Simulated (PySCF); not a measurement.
Highest harmonic wavenumber (cm⁻¹) of eight compounds of closed-shell metals: PBE-D3(BJ) beside PBE0-D3(BJ), computed with PySCF for isolated molecules in the bases named; differences from unrounded values. The eight are the first of their class met in an unordered collection, after screening for sound electronic states; none was chosen by its value. Each level has its own optimised geometry.

```json
[
 {"molecule": "Al(H)(Cl)(Et) (C₂H₆AlCl), SMILES [CH2]([AlH][Cl])C", "basis": "def2-SVP", "PBE0-D3(BJ)": "3135", "PBE-D3(BJ)": "3046", "difference": "-89"},
 {"molecule": "CH₅AlBrNO, SMILES C[O][Al]([NH2])[Br]", "basis": "def2-SVP", "PBE0-D3(BJ)": "3727", "PBE-D3(BJ)": "3613", "difference": "-114"},
 {"molecule": "Al(F)3(MeCN) (C₂H₃AlF₃N), SMILES C(C)#N.[F][Al]([F])[F] (of its parts, which are bonded in the computed structure), neutral, multiplicity 1", "basis": "def2-SVP", "PBE0-D3(BJ)": "3189", "PBE-D3(BJ)": "3091", "difference": "-98"},
 {"molecule": "Zn(Br)(OMe) (CH3BrOZn), SMILES C[O][Zn][Br]", "basis": "def2-SVP", "PBE0-D3(BJ)": "3076", "PBE-D3(BJ)": "2979", "difference": "-97"},
 {"molecule": "Ga(F)2(Cl)(NH3) (ClF₂GaH₃N), SMILES N.[F][Ga]([Cl])[F] (of its parts, which are bonded in the computed structure), neutral, multiplicity 1", "basis": "def2-SVP", "PBE0-D3(BJ)": "3627", "PBE-D3(BJ)": "3513", "difference": "-115"},
 {"molecule": "Al(AsH2)(F)(OH) (AlAsFH3O), SMILES [OH][Al]([AsH2])[F]", "basis": "def2-SVP", "PBE0-D3(BJ)": "3977", "PBE-D3(BJ)": "3799", "difference": "-178"},
 {"molecule": "Al(H)(OEt)(NH2) (C₂H₈AlNO), SMILES C(C)[O][AlH][NH2]", "basis": "def2-SVP", "PBE0-D3(BJ)": "3709", "PBE-D3(BJ)": "3591", "difference": "-118"},
 {"molecule": "Ga(F)2(OH)(SH2) (F2GaH3OS), SMILES S.[OH][Ga]([F])[F] (of its parts, which are bonded in the computed structure), neutral, multiplicity 1", "basis": "def2-SVP", "PBE0-D3(BJ)": "3916", "PBE-D3(BJ)": "3732", "difference": "-183"}
]
```

PBE-D3(BJ) lies below PBE0-D3(BJ) in 8 and above it in 0 of the eight; the mean signed difference is -124 and the largest -183 cm⁻¹.
